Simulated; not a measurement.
Consider the ligand exchange at a Ga–O bond: `CC(C)(C)[O][Ga]([Cl])[Cl]` + `O=C/C=C\O` → `[Cl][Ga-]1([Cl])[O]C=CC=[O+]1` + `CC(C)(C)O`.

Gas-phase electronic energies from the program, PBE0-D4/def2-TZVP geometries. CCSD(T)/CBS adds triple-zeta CCSD(T) − MP2 to the extrapolated MP2 energy (def2 sets, frozen cores). DFT in def2-TZVPP. B3LYP here is the variant with VWN-RPA as its local correlation; programs differ in this. HSE06 is defined as in plane-wave codes. For Ga outer-core shells are correlated without core-valence functions, which leaves a few kJ/mol of doubt a bond. Scalar relativity is left out up to krypton. Each species was taken in one conformer, which may not be the lowest.

`CC(C)(C)[O][Ga]([Cl])[Cl]`:

```xyz
17

C     0.340    0.698    1.281
C     0.074   -0.325    0.187
C    -1.419   -0.471   -0.069
C     0.685   -1.668    0.553
O     0.737    0.070   -1.018
Ga    0.478    1.532   -1.956
Cl    1.659    1.749   -3.698
Cl   -0.904    3.082   -1.490
H    -0.097    1.668    1.027
H    -0.096    0.376    2.230
H     1.416    0.824    1.425
H    -1.593   -1.176   -0.885
H    -1.932   -0.843    0.820
H    -1.867    0.491   -0.333
H     0.520   -2.388   -0.250
H     1.761   -1.563    0.705
H     0.239   -2.058    1.471
```

`O=C/C=C\O`:

```xyz
9

O     0.310   -1.686    0.399
C    -0.245   -1.097   -0.533
C    -0.358    0.324   -0.606
C     0.172    1.072    0.401
O     0.781    0.560    1.435
H    -0.678   -1.691   -1.356
H    -0.853    0.798   -1.441
H     0.121    2.159    0.408
H     0.751   -0.439    1.292
```

`[Cl][Ga-]1([Cl])[O]C=CC=[O+]1`:

Cartesian coordinates in Å:
```
Cl -2.105 1.495 2.150
Ga -1.341 1.105 0.197
Cl -2.187 2.044 -1.520
O -1.272 -0.781 -0.086
C -0.187 -1.424 -0.209
C 1.102 -0.909 -0.163
C 1.383 0.437 0.034
O 0.548 1.377 0.195
H -0.306 -2.500 -0.368
H 1.931 -1.592 -0.285
H 2.433 0.746 0.056
```

`CC(C)(C)O`:

Cartesian coordinates in Å:
```
C 0.910 -0.951 -0.585
C -0.218 -0.057 -0.089
C -0.561 -0.376 1.355
C 0.151 1.412 -0.244
O -1.409 -0.334 -0.825
H 0.624 -2.001 -0.501
H 1.138 -0.740 -1.635
H 1.825 -0.792 -0.008
H -0.856 -1.422 1.450
H -1.393 0.246 1.690
H 0.296 -0.193 2.005
H 1.036 1.663 0.345
H -0.676 2.045 0.083
H 0.370 1.647 -1.290
H -1.236 -0.146 -1.752
```

```
             level  ΔE (kJ/mol)  difference from CCSD(T)/CBS
         r2SCAN-D4       -106.7                         -0.8
            B97M-V       -108.7                         -2.8
        r2SCAN0-D4       -116.6                        -10.7
          BHLYP-D4       -122.3                        -16.4
           ωB97M-V       -108.3                         -2.4
            B2PLYP       -105.6                          0.3
          PBE-QIDH       -113.2                         -7.3
            revPBE        -88.5                         17.4
             B3LYP       -102.6                          3.3
             HSE06       -104.8                          1.1
             BHLYP       -121.1                        -15.2
         CAM-B3LYP       -108.4                         -2.5
      MP2/def2-SVP       -101.4                          4.5
     HF/def2-QZVPP       -143.4                        -37.5
SCS-MP2/def2-QZVPP       -106.3                         -0.4
      HF/CBS(def2)       -143.3                        -37.4
       CCSD(T)/CBS       -105.9                            0
```

Largest T1 diagnostic among the species: 0.018.

In def2-TZVPP, CCSD(T) changes the Hartree–Fock value by +35.6 kJ/mol (the triples alone add +5.4 kJ/mol) and MP2 changes it by +40.4 kJ/mol. From r2SCAN to r2SCAN0 (25 % exact exchange), in def2-TZVPP and without D4, ΔE moves by −9.8 kJ/mol.

CCSD(T)/CBS has its own doubt, a few kJ/mol and more with outer-core shells, so smaller differences from it don't rank the levels.

Wall times of runs on species here (9 to 17 atoms): BHLYP-D4/def2-TZVPP single point (4 runs), 2.4 to 9.5 s each on 2 to 4 threads, plus one NVIDIA H100 GPU for 2 of the runs; PBE0-D4/def2-TZVPP single point (4 runs), 2.3 to 7 s each on 2 to 4 threads, plus one NVIDIA H100 GPU for 2 of the runs; B97M-V/def2-TZVPP single point (4 runs), 3.9 to 13 s each on 2 to 4 threads, plus one NVIDIA H100 GPU for 2 of the runs; wB97M-V/def2-TZVPP single point (4 runs), 4.3 to 19 s each on 2 to 4 threads, plus one NVIDIA H100 GPU for 2 of the runs; PBE0-D4/def2-TZVP relaxation (4 runs), 12 to 58 s each on 2 to 4 threads, plus one NVIDIA H100 GPU for 2 of the runs; PBE0-D4/def2-TZVP vibrational analysis (2 runs), 84 s to 3 min each on 2 to 3 threads, plus one NVIDIA H100 GPU for one of the runs. The processor was Arm Neoverse V1 (where recorded). Some hosts and some GPUs were shared, so the times are rough. The program was a development build.
